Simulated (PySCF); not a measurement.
## How the method moves the HOMO and LUMO of `N[SiH](N)C(=O)O`

Species: CH6N2O2Si.
Z-matrix (Å and degrees, PBE0-D3(BJ)/def2-SVP geometry), rows numbered from 1:
```
N 
Si  1  1.7160
N   2  1.7143  1  109.98
C   2  1.9315  1  103.12  3   123.05
O   4  1.2056  2  124.06  1  -154.23
O   4  1.3491  2  114.31  1    27.01
H   1  1.0137  2  118.29  3  -149.83
H   1  1.0128  2  122.31  3    61.54
H   2  1.4975  1  119.52  3  -121.12
H   3  1.0141  2  120.47  1    54.64
H   3  1.0134  2  119.23  1  -160.56
H   6  0.9735  4  106.59  2   179.06
```

Basis pcSseg-1 throughout (PySCF), one geometry. Geometry: PBE0-D3(BJ)/def2-SVP, one conformer, isolated molecule.

**Question.** How do the orbital energies, the gap and the dipole change with the method?

**Answer.** 
```
   method                    kind  HOMO (eV)  LUMO (eV)  gap (eV)  μ (D)  SCF cycles
     BLYP                     GGA      -5.66      -1.13      4.52   1.73          16
     OPBE                     GGA      -5.71      -1.17      4.54   1.70          16
      PBE                     GGA      -5.76      -1.28      4.49   1.71          17
    B97-D                     GGA      -5.81      -1.20      4.60   1.74          16
     BP86                     GGA      -5.90      -1.38      4.52   1.73          16
      KT3                     GGA      -5.92      -1.24      4.68   1.73          16
      LDA                     LDA      -5.92      -1.54      4.38   1.72          16
      KT2                     GGA      -5.94      -1.28      4.66   1.74          16
    B97-2           global hybrid      -7.01      -0.32      6.68   1.76          14
    B3LYP           global hybrid      -7.02      -0.48      6.54   1.77          13
     PBE0           global hybrid      -7.26      -0.25      7.01   1.76          14
 mPW1PW91           global hybrid      -7.31      -0.28      7.03   1.76          14
CAM-B3LYP  range-separated hybrid      -8.68       0.96      9.64   1.77          13
BHandHLYP           global hybrid      -8.69       0.89      9.58   1.83          13
  wB97X-D  range-separated hybrid      -9.19       1.60     10.79   1.78          14
  LC-wPBE  range-separated hybrid     -10.01       2.18     12.20   1.74          14
       HF            Hartree–Fock     -10.94       3.63     14.57   1.97          11
```

The HOMO spans 5.28 eV, from BLYP down to HF, and the gap runs from 4.38 eV (LDA) to 14.57 eV (HF). Over the methods BLYP (0 %), OPBE (0 %), PBE (0 %), B97-D (0 %), BP86 (0 %), KT3 (0 %), LDA (0 %), KT2 (0 %), B97-2 (21 %), B3LYP (20 %), PBE0 (25 %), mPW1PW91 (25 %), BHandHLYP (50 %), HF (100 %), a straight line through the gap against the share of exact exchange rises by 1.00 eV for each 10 % (correlation coefficient 1.000). The dipole ranges from 1.70 D (OPBE) to 1.97 D (HF). This basis has no diffuse functions.

Time and hardware: 17 timed runs behind this (inputs of 12 atoms) needed 5.1 to 17 s of wall time each (median 14 s), on one thread of Arm Neoverse V1 or Arm Neoverse V2. Among them: HF/pcSseg-1 NMR shielding, 5.1 s; mPW1PW91/pcSseg-1 NMR shielding, 9.2 s; wB97X-D/pcSseg-1 NMR shielding, 12 s; BLYP/pcSseg-1 NMR shielding, 16 s; KT3/pcSseg-1 NMR shielding, 16 s; LC-wPBE/pcSseg-1 NMR shielding, 17 s. The times give a sense of scale, and aren't a controlled comparison. The hosts were shared with other jobs, which can slow a run.
